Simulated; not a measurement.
Ionisation ladder of lead, from Pb XLV to Pb LXVI. Each ion is in the ground configuration listed by NIST, and IE = E(next ion) - E(this ion). All-electron calculation, Dirac Kohn-Sham, relativistic LDA (MacDonald-Vosko exchange, VWN5 correlation), spin-unpolarised, spherical densities, finite nucleus; open shells fill j = l - 1/2 first; Fermi nuclear charge, rms radius 5.5012 fm. Program: a radial shooting solver on a logarithmic mesh with Libxc functionals.

species,configuration,E (hartree),"IE, Delta-SCF (eV)","IE, NIST (eV)",kind,error (eV)
Pb XLV,[Kr] 4d2,-19580.2077,2230.9,2230,theory,+0.9
Pb XLVI,[Kr] 4d1,-19498.2240,2296.1,2292,theory,+4.1
Pb XLVII,[Kr],-19413.8457,2543.9,2543,theory,+0.9
Pb XLVIII,[Ar] 3d10 4s2 4p5,-19320.3608,2607.4,2605,theory,+2.4
Pb XLIX,[Ar] 3d10 4s2 4p4,-19224.5419,2671.1,2671,theory,+0.1
Pb L,[Ar] 3d10 4s2 4p3,-19126.3793,2735.1,2735,theory,+0.1
Pb LI,[Ar] 3d10 4s2 4p2,-19025.8662,2972.4,2965,theory,+7.4
Pb LII,[Ar] 3d10 4s2 4p1,-18916.6323,3040.8,3036,theory,+4.8
Pb LIII,[Ar] 3d10 4s2,-18804.8843,3221.5,3211,theory,+10.5
Pb LIV,[Ar] 3d10 4s1,-18686.4961,3287.0,3282,semi-emp.,+4.9
Pb LV,[Ar] 3d10,-18565.7022,5409.6,5414,theory,-4.4
Pb LVI,[Ar] 3d9,-18366.9043,5557.0,5555,theory,+2.0
Pb LVII,[Ar] 3d8,-18162.6878,5705.9,5703,theory,+2.9
Pb LVIII,[Ar] 3d7,-17952.9990,5856.3,5862,theory,-5.7
Pb LIX,[Ar] 3d6,-17737.7846,6008.1,6015,theory,-6.9
Pb LX,[Ar] 3d5,-17516.9922,6161.3,6162,theory,-0.7
Pb LXI,[Ar] 3d4,-17290.5701,6440.9,6442,theory,-1.1
Pb LXII,[Ar] 3d3,-17053.8710,6601.1,6597,theory,+4.1
Pb LXIII,[Ar] 3d2,-16811.2857,6762.7,6767,theory,-4.3
Pb LXIV,[Ar] 3d1,-16562.7628,6925.6,6924,theory,+1.6
Pb LXV,[Ar],-16308.2528,7361.7,7362,theory,-0.3
Pb LXVI,[Ne] 3s2 3p5,-16037.7160,7502.1,7500,theory,+2.1

Reference values: NIST Atomic Spectra Database (exp. = measured, semi-emp. = semi-empirical, theory = theoretical value adopted there). The ionisation energy per charge of the ion left behind rises most, in proportion, at Pb LV ([Ar] 3d10), from 60.870 to 98.356 eV. Spin polarisation and multiplet splitting are left out, so open shells lie too high by an amount that depends on their filling.

Beside tabulated values, note that spin-unpolarised runs miss the spin-polarisation part of the exchange energy of open shells.

Cost: 23 timed runs behind this took 0.05 to 0.1 s of wall time each (median 0.07 s), on one thread (processor not recorded).
